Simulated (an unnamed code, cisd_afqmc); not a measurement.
Species: H₃SiO, charge 0, doublet. H3SiO (SMILES [SiH2]O, doublet).
wB97X-D3(BJ)/def2-SVP geometry:
```
Si
O 1 1.6736
H 2 0.9630 1 116.53
H 1 1.4922 2 106.05 3 -175.94
H 1 1.5035 4 109.91 2 -120.75
```
Charge 0, spin multiplicity 2.

Total energies in cc-pV(D+d)Z, 13 correlated electrons, 6 frozen orbitals. Open shells are spin-unrestricted; no spin-orbit coupling. Cores are frozen in correlated methods. No relativity. AFQMC is phaseless with a CISD trial state; ± is one standard error, without the phaseless bias. Outlying blocks are dropped, and bars are widened where a walk drifts. Over all cases where full CI ran beside it in this data, AFQMC minus full CI had a median of +0.1 mEh and passed +0.4 mEh in a tenth of the cases.

```
method         program         energy (Eh)  minus AFQMC/CISD (mEh)
----------  ----------  ------------------  ----------------------
HF             unnamed          -365.53957             307.8 ± 0.2
MP2            unnamed          -365.81566              31.8 ± 0.2
CCSD           unnamed          -365.83964               7.8 ± 0.2
CCSD(T)        unnamed          -365.84596               1.5 ± 0.2
AFQMC/CISD  cisd_afqmc  -365.8474 ± 0.0002                     0.0
```

The unnamed code is a quantum-chemistry and plane-wave program.
